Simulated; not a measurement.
The structure below was handed to an optimiser as a first guess. [TiCl3(OSiH3)]+ (intended: bonds 3 Cl–Ti, 3 H–Si, 1 O–Si, 1 O–Ti), every atom displaced at random, sigma 0.10 A.

```xyz
9

Ti    -0.9703     0.8988     0.6710
Cl    -0.7908     3.0432     0.8527
Cl    -0.4344     0.3119     2.7931
Cl    -2.9282     0.3160     0.5088
O      0.2870     0.1132    -0.5875
Si     1.1501    -0.9788    -0.8488
H      1.9063    -1.0113    -0.0028
H      1.5990    -0.5450    -2.4272
H      0.1812    -2.1480    -0.9594
```
Charge +1, spin multiplicity 2.

### Question
Describe the outcome of relaxing it with PBE/def2-TZVP, unrestricted.

### Answer
After 20 energy evaluations the energy has fallen by 384.7 kJ/mol and the molecule keeps its Cl3Ti–O–SiH3 connectivity. The Ti1–Si6 separation grows (3.21 → 3.48 Å); at the start it falls just inside the distance criterion, but it is a contact across the bridging oxygen, not a bond. The end point (C1): probably a shallow saddle point (21i cm⁻¹; another run reaches a lower structure with the same bonds).

Final geometry:
```xyz
9

Ti    -1.0214     0.9226     0.9108
Cl    -0.6229     3.0411     0.5096
Cl    -0.6333     0.5472     3.0277
Cl    -3.0887     0.3519     0.4655
O      0.0726    -0.0479    -0.1380
Si     1.1637    -0.9787    -1.0107
H      2.3353    -1.2950    -0.1501
H      1.4228    -0.2908    -2.3111
H      0.3719    -2.2503    -1.3038
```

At the end point <S²> = 0.75. The multiplicity was held at 2; other spin states were not compared, and one may lie lower. Bonds are judged by distance (1.2 times the sum of covalent radii, 1.32 for bridging hydrogen, 1.5 where pieces are held stiffly; atoms across a flat four-ring of two O, N, S or halogen bridges, and doubly bridged s-block atoms, are not joined).
